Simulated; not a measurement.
Saddle point of C2H8AlCl, singlet (C₂H₇Al ([CH3][CH2][AlH2]) + HCl → AlH₂Cl ([AlH2][Cl]) + C₂H₆ (CC); bonds formed: C2–H6; dative contacts that become bonds: Al1–Cl7; bonds broken: Al1–C2, H6–Cl7), PBE0-D4/def2-TZVP structure:

```json
{"atom": "Al1", "x (Å)": "-0.9847", "y (Å)": "1.0896", "z (Å)": "0.6782"}
{"atom": "C2", "x (Å)": "-0.0628", "y (Å)": "-0.0368", "z (Å)": "-0.7346"}
{"atom": "C3", "x (Å)": "0.4473", "y (Å)": "-1.4152", "z (Å)": "-0.3186"}
{"atom": "H4", "x (Å)": "-1.5575", "y (Å)": "0.2600", "z (Å)": "1.8996"}
{"atom": "H5", "x (Å)": "-1.5771", "y (Å)": "2.4709", "z (Å)": "0.1807"}
{"atom": "H6", "x (Å)": "0.9761", "y (Å)": "0.9520", "z (Å)": "0.3045"}
{"atom": "Cl7", "x (Å)": "1.3650", "y (Å)": "1.7219", "z (Å)": "1.3809"}
{"atom": "H8", "x (Å)": "-0.9784", "y (Å)": "-0.1483", "z (Å)": "-1.3414"}
{"atom": "H9", "x (Å)": "0.6256", "y (Å)": "0.4431", "z (Å)": "-1.4438"}
{"atom": "H10", "x (Å)": "0.6529", "y (Å)": "-2.0576", "z (Å)": "-1.1794"}
{"atom": "H11", "x (Å)": "-0.2793", "y (Å)": "-1.9319", "z (Å)": "0.3132"}
{"atom": "H12", "x (Å)": "1.3731", "y (Å)": "-1.3474", "z (Å)": "0.2610"}
```

Energies are electronic, without zero-point energy. Barriers and step energies count from the start structure reached by relaxing down the imaginary mode; all methods use the PBE0-D4 structures, on which another method's saddle can fall below an end. Program: an electronic-structure code. Basis: def2-TZVPP, with def2-QZVPP for the basis limit. Cores are frozen in the correlated methods. B3LYP uses VWN-RPA correlation. Extrapolation: Hartree–Fock as exp(−7.88 √X), correlation as X^−2.97.

```json
{"method": "SPW92", "barrier (eV)": "?", "step energy (eV)": "-1.660"}
{"method": "PBE-D4", "barrier (eV)": "0.078", "step energy (eV)": "-1.707"}
{"method": "BLYP-D4", "barrier (eV)": "0.180", "step energy (eV)": "-1.741"}
{"method": "r2SCAN-D4", "barrier (eV)": "0.111", "step energy (eV)": "-1.813"}
{"method": "B97M-V", "barrier (eV)": "0.266", "step energy (eV)": "-1.804"}
{"method": "PBE0-D4", "barrier (eV)": "0.163", "step energy (eV)": "-1.766"}
{"method": "B3LYP-D4", "barrier (eV)": "?", "step energy (eV)": "-1.789"}
{"method": "r2SCAN0-D4", "barrier (eV)": "?", "step energy (eV)": "-1.838"}
{"method": "BHLYP-D4", "barrier (eV)": "0.350", "step energy (eV)": "-1.859"}
{"method": "CAM-B3LYP-D4", "barrier (eV)": "0.281", "step energy (eV)": "-1.794"}
{"method": "wB97X-V", "barrier (eV)": "0.290", "step energy (eV)": "-1.784"}
{"method": "wB97M-V", "barrier (eV)": "0.280", "step energy (eV)": "-1.768"}
{"method": "B2PLYP", "barrier (eV)": "0.276", "step energy (eV)": "-1.813"}
{"method": "PBE-QIDH", "barrier (eV)": "0.231", "step energy (eV)": "-1.811"}
{"method": "RPA on PBE", "barrier (eV)": "0.330", "step energy (eV)": "-1.687"}
{"method": "HF", "barrier (eV)": "0.618", "step energy (eV)": "-1.984"}
{"method": "MP2", "barrier (eV)": "0.242", "step energy (eV)": "-1.789"}
{"method": "CCSD", "barrier (eV)": "0.362", "step energy (eV)": "-1.783"}
{"method": "CCSD(T)", "barrier (eV)": "0.301", "step energy (eV)": "-1.759"}
```

Fill in the withheld barriers. (To be estimated.)

The calculation gives: r2SCAN0-D4 0.182; B3LYP-D4 0.242; SPW92 -0.073 eV. Each is the energy of the saddle less that of the start structure, by the same method.

For comparison, the barrier by CCSD(T) at an estimated basis limit (MP2 extrapolated from triple and quadruple zeta, plus CCSD(T) − MP2 in triple zeta) is 0.283 eV.

No T1 diagnostic of these runs exceeds 0.010.

Hydrogen chloride, the by-product of chloride precursors, can attack films and sites by steps of this kind.

Labels in which every atom is bracketed show which atoms are joined, not bond orders.

For scale, one of the runs: CCSD(T)/def2-TZVPP, 258 basis functions, launched by `dft run in.yaml --threads 4 --pin off --events-out ev --progress --plain --max-ram 9574MiB`. Hardware: 4 CPU threads of an Arm Neoverse V1, shared host. Wall time 2.1 min; peak host memory 5.6 GiB.
